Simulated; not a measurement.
The numbers below are computed, except where a source is named.
Task: Species: Es25+. Configuration: [Xe] 4f14 5d6 (the NIST ground configuration). Code: a radial shooting solver on a logarithmic mesh with Libxc functionals. Model: scalar-relativistic Kohn-Sham, exchange-only LDA, spin-polarised, spherical densities, point nucleus; open shells are filled with parallel spins first (spin-orbit coupling, left out, can overturn this in heavy ions). Some entries of the table are withheld. Estimate them.

orbital,occ.,eigenvalue (hartree),<r^2> (bohr^2),r(max) (bohr)
1s up,1,-5141.798,0.0002105,0.007041
1s down,1,-5141.796,0.0002105,0.007041
2s up,1,-1008.524,0.003116,0.04290
2s down,1,-1008.477,0.003116,0.04290
2p up,3,-817.2564,0.002918,0.03758
2p down,3,-817.2134,0.002918,0.03758
3s up,1,-277.7728,0.02000,0.1221
3s down,1,-277.7453,0.01999,0.1221
3p up,3,-225.6265,0.02218,0.1270
3p down,3,-225.5977,0.02217,0.1270
3d up,5,-185.8436,0.01858,0.1041
3d down,5,-185.8045,0.01858,0.1041
4s up,1,-90.35558,0.09035,0.2705
4s down,1,-90.30717,0.09033,0.2705
4p up,3,-73.31221,0.1077,0.2929
4p down,3,-73.26317,0.1076,0.2930
4d up,5,-58.12449,0.1158,0.2949
4d down,5,-58.06757,0.1156,0.2950
4f up,7,-42.73384,0.1083,0.2514
4f down,7,-42.67612,0.1080,0.2513
5s up,1,-37.22632,0.3475,0.5438
5s down,1,-37.02332,0.3462,0.5427
5p up,3,-31.38184,0.4270,0.6021
5p down,3,-31.15312,0.4260,0.6010
5d up,5,-25.68068,0.5133,0.6540
5d down,1,-25.44372,0.5133,0.6529
6s up,0,-19.98555,(1),0.9876
6s down,0,-19.81580,(2),0.9893
6p up,0,-17.51918,(3),1.091
6p down,0,-17.37521,(4),1.094

Result: 
(1) 6s up <r^2> (bohr^2): 1.053
(2) 6s down <r^2> (bohr^2): 1.061
(3) 6p up <r^2> (bohr^2): 1.272
(4) 6p down <r^2> (bohr^2): 1.284

Run time: the run behind this took 0.34 s on one thread (processor not recorded).
